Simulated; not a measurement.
Program: an electronic-structure code. Geometries: PBE0-D4/def2-TZVP. ΔE: electronic, gas phase. CBS: MP2 limit from def2 TZ/QZ plus the TZ coupled-cluster correction, frozen cores. DFT in def2-TZVPP. B3LYP here is the variant with VWN-RPA as its local correlation; programs differ in this. For Ge outer-core shells are correlated without core-valence functions, which leaves a few kJ/mol of doubt a bond. Scalar relativity is left out up to krypton. One conformer a species, not always the lowest.

`S/C=[CH]\[GeH3]` → `C[C](=S)[GeH3]`  (isomerisation)

Q: Is it downhill or uphill in electronic energy at CCSD(T)/CBS, and by how much? (Best estimate.)

A: Computed: Downhill: ΔE = -8.9 kJ/mol.

Q: What do these levels give: r2SCAN-D4, PBE0-D4, B3LYP-D4, PBE, PBE0, SCS-MP2/def2-TZVPP, CCSD/def2-TZVPP, CCSD(T)/def2-TZVPP, HF/def2-QZVPP, MP2/def2-QZVPP, HF/CBS(def2), CCSD/CBS(def2)? (Best estimate.)

A: Computed: r2SCAN-D4 -5.1, PBE0-D4 -5.0, B3LYP-D4 -6.2, PBE -6.9, PBE0 -5.1, SCS-MP2/def2-TZVPP -9.9, CCSD/def2-TZVPP -7.0, CCSD(T)/def2-TZVPP -9.3, HF/def2-QZVPP -3.4, MP2/def2-QZVPP -11.0, HF/CBS(def2) -3.4, CCSD/CBS(def2) -6.5 kJ/mol.

Largest T1 diagnostic among the species: 0.014.

In def2-TZVPP, CCSD(T) changes the Hartree–Fock value by −5.9 kJ/mol (the triples alone add −2.4 kJ/mol) and MP2 changes it by −7.8 kJ/mol.

Wall times of runs on species here (10 atoms): PBE0-D4/def2-TZVPP single point (2 runs), 2.5 to 3.1 s each; r2SCAN-D4/def2-TZVPP single point (2 runs), 3.7 to 4.8 s each; PBE0-D4/def2-TZVP relaxation (2 runs), 29 to 56 s each; PBE0-D4/def2-TZVP vibrational analysis, 1.8 min. They ran on 4 threads of Arm Neoverse V2 or Intel Xeon at 2.8 GHz. The hosts were shared with other jobs. The program was a development build.
